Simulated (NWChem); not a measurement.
|  | SMILES | formula | geometry optimised at |
|---|---|---|---|
| A | [O]=[W](=[O])=[O] | WO3 | PBE0/def2-SVP |
| B | [ZrH2]([OH])[OH] | ZrH4O2 | PBE0/def2-SVP |
| C | [NH2][Pb][OH] | PbNH3O, singlet | PBE0/def2-SVP |
| D | [O]=[Mo](=[S])([F])[OH] | MoHSO2F | PBE0/def2-SVP |

### Question
Rank by dipole moment, lowest first, as NWChem gives it at B3LYP/def2-SVP; def2 core potentials past Kr. Flexible species stand in one conformer each, which need not be the lowest.

### Answer
C (2.37 D), D (2.73 D), B (3.48 D), A (5.79 D)
